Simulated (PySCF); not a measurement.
CH8AlP (SMILES P.[CH3][AlH2]), singlet, geometry from GFN2-xTB (such geometries of metal compounds can be far from the true shape); PBE/6-31+G*, COSMO(methanol) (PySCF).

Here is a job for PySCF.
```python
from pyscf import gto, scf, dft, solvent

mol = gto.M(
    atom='''
Al   -0.63182231   -0.18997562    0.81072501
H     0.24253712   -1.40285027    1.32107004
H    -2.00197296   -0.64355305    0.20681078
C    -0.28056921    1.65828207    1.45956267
H    -1.21019449    2.19408379    1.68884174
H     0.26799510    2.29616260    0.75431857
H     0.30662241    1.66198188    2.38688122
P     0.61655423   -0.56779514   -1.35540810
H     1.94500519   -0.84609973   -1.08758871
H     0.82955223   -0.32844541   -2.70623215
H     0.26924729   -1.89436202   -1.52978110
''',
    basis='6-31+g*',
    verbose=4,
)

mf = dft.RKS(mol)
mf.xc = 'pbe'
mf = mf.PCM()
mf.with_solvent.method = 'COSMO'
mf.with_solvent.eps = 32.613
mf.kernel()
```

It wrote (shortened):

```
PySCF version 2.14.0

[INPUT] verbose = 4
[INPUT] num. atoms = 11
[INPUT] num. electrons = 42
[INPUT] charge = 0
[INPUT] spin (= nelec alpha-beta = 2S) = 0
[INPUT] symmetry False subgroup None
[INPUT] Mole.unit = angstrom
[INPUT] Symbol           X                Y                Z      unit          X                Y                Z       unit  Magmom
[...]
nuclear repulsion = 143.111200419139
number of shells = 44
number of NR pGTOs = 173
number of NR cGTOs = 78
basis = 6-31+g*
ecp = {}

******** <class 'pyscf.solvent._attach_solvent.PCMRKS'> ********
method = PCMRKS
initial guess = minao
damping factor = 0
level_shift factor = 0
DIIS = <class 'pyscf.scf.diis.CDIIS'>
diis_start_cycle = 1
diis_space = 8
diis_damp = 0
SCF conv_tol = 1e-09
SCF conv_tol_grad = None
SCF max_cycles = 50
direct_scf = True
direct_scf_tol = 1e-13
XC library pyscf.dft.libxc version 7.1.2
    S. Lehtola, C. Steigemann, M. J. T. Oliveira, and M. A. L. Marques,  SoftwareX 7, 1–5 (2018)
XC functionals = pbe
    J. P. Perdew, K. Burke, and M. Ernzerhof,  Phys. Rev. Lett. 77, 3865 (1996)
    J. P. Perdew, K. Burke, and M. Ernzerhof,  Phys. Rev. Lett. 78, 1396 (1997)
    J. P. Perdew, K. Burke, and M. Ernzerhof,  Phys. Rev. Lett. 77, 3865 (1996)
    J. P. Perdew, K. Burke, and M. Ernzerhof,  Phys. Rev. Lett. 78, 1396 (1997)
radial grids:
    Treutler-Ahlrichs [JCP 102, 346 (1995); DOI:10.1063/1.469408] (M4) radial grids

becke partition: Becke, JCP 88, 2547 (1988); DOI:10.1063/1.454033
pruning grids: <function nwchem_prune>
grids dens level: 3
symmetrized grids: False
atomic radii adjust function: <function treutler_atomic_radii_adjust>
small_rho_cutoff = 0
******** <class 'pyscf.solvent.pcm.PCM'> (In testing) ********

WARN: PCM is an experimental feature. It is still in testing.
Features and APIs may be changed in the future.

lebedev_order = 29 (302 grids per sphere)
eps = 32.613
frozen = False
Set gradient conv threshold to 3.16228e-05
Initial guess from minao.
tot grids = 130944
PCM E_diel = -0.000855182025552325
Solvent Energy = -0.000855182025552325
init E= -626.035483267244
[...]
PCM E_diel = -0.0132733770289628
Solvent Energy = -0.0132733770289628
cycle= 1 E= -626.193705081402  delta_E= -0.158  |g|= 0.494  |ddm|= 2.68
[...]
PCM E_diel = -0.0103007767100403
Solvent Energy = -0.0103007767100403
cycle= 2 E= -626.077883216249  delta_E= 0.116  |g|= 0.774  |ddm|= 1.46
[...]
PCM E_diel = -0.00965005711538314
Solvent Energy = -0.00965005711538314
cycle= 3 E= -626.263400729254  delta_E= -0.186  |g|= 0.0531  |ddm|= 1.01
[...]
PCM E_diel = -0.0105118816728888
Solvent Energy = -0.0105118816728888
cycle= 4 E= -626.264499850868  delta_E= -0.0011  |g|= 0.0093  |ddm|= 0.12
[...]
PCM E_diel = -0.01025943743375
Solvent Energy = -0.01025943743375
cycle= 5 E= -626.264536868134  delta_E= -3.7e-05  |g|= 0.00289  |ddm|= 0.0255
[...]
PCM E_diel = -0.0102794915934272
Solvent Energy = -0.0102794915934272
cycle= 6 E= -626.264540240281  delta_E= -3.37e-06  |g|= 0.000331  |ddm|= 0.00507
[...]
PCM E_diel = -0.0102834555303827
Solvent Energy = -0.0102834555303827
cycle= 7 E= -626.264540280816  delta_E= -4.05e-08  |g|= 0.000112  |ddm|= 0.000756
[...]
PCM E_diel = -0.0102819023786143
Solvent Energy = -0.0102819023786143
cycle= 8 E= -626.264540285767  delta_E= -4.95e-09  |g|= 1.81e-05  |ddm|= 0.00021
[...]
PCM E_diel = -0.0102820394466192
Solvent Energy = -0.0102820394466192
cycle= 9 E= -626.264540285887  delta_E= -1.21e-10  |g|= 4.12e-06  |ddm|= 3.91e-05
[...]
PCM E_diel = -0.010281964157726
Solvent Energy = -0.010281964157726
Extra cycle  E= -626.264540285887  delta_E= 6.82e-13  |g|= 3.66e-06  |ddm|= 1.41e-05
converged SCF energy = -626.264540285887
```
